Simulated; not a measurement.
Reaction (ligand exchange at a Ga–S bond): `C[N](C)[Ga]([OH])[SH]` + H–F → `C[N](C)[Ga]([OH])[F]` + H₂S

Computed with an electronic-structure code on PBE0-D4/def2-TZVP structures; ΔE is electronic, products minus reactants. CBS: MP2 limit from def2 TZ/QZ plus the TZ coupled-cluster correction, frozen cores. This one scheme is used for every species. DFT in def2-TZVPP. B3LYP here is the variant with VWN-RPA as its local correlation; programs differ in this. For Ga outer-core shells are correlated without core-valence functions, which leaves a few kJ/mol of doubt a bond. Scalar relativity is left out up to krypton. Each species was taken in one conformer, which may not be the lowest.

(1) Is it downhill or uphill in electronic energy at CCSD(T)/CBS, and by how much? (An estimate is asked.)

(2) What do these levels give: r2SCAN-D4, PBE0-D4, ωB97M-V, PBE0, B3LYP, MP2/def2-TZVPP, SCS-MP2/def2-TZVPP, CCSD/def2-TZVPP, HF/def2-QZVPP, MP2/def2-QZVPP, SCS-MP2/def2-QZVPP, MP2/CBS(def2)? (Estimate.)

Largest T1 diagnostic among the species: 0.013.

Answers

(1) The calculation gave: Uphill: ΔE = +1.4 kcal/mol.

(2) The program gave: r2SCAN-D4 -0.5, PBE0-D4 1.6, ωB97M-V -0.7, PBE0 0.3, B3LYP -3.0, MP2/def2-TZVPP 0.9, SCS-MP2/def2-TZVPP -1.3, CCSD/def2-TZVPP -1.0, HF/def2-QZVPP -5.1, MP2/def2-QZVPP 1.6, SCS-MP2/def2-QZVPP -0.6, MP2/CBS(def2) 2.5 kcal/mol.

In def2-TZVPP, CCSD(T) changes the Hartree–Fock value by +4.3 kcal/mol (the triples alone add +0.8 kcal/mol) and MP2 changes it by +5.4 kcal/mol. The D4 term adds +2.3 kcal/mol with B3LYP and +1.3 kcal/mol with PBE0; it sums over pairs of atoms, weighted by their polarisabilities, and B3LYP, whose exchange is more repulsive, gets the larger term.

Wall times of runs on species here (2 to 14 atoms): B97M-V/def2-TZVPP single point (2 runs), 0.45 to 0.55 s each on 2 threads; PBE0-D4/def2-TZVP relaxation (4 runs), 0.6 to 27 s each on 2 threads, plus one NVIDIA H100 GPU for 2 of the runs. The processor was AMD EPYC 7R13 (where recorded). Some hosts and some GPUs were shared with other jobs. The program was a development build.
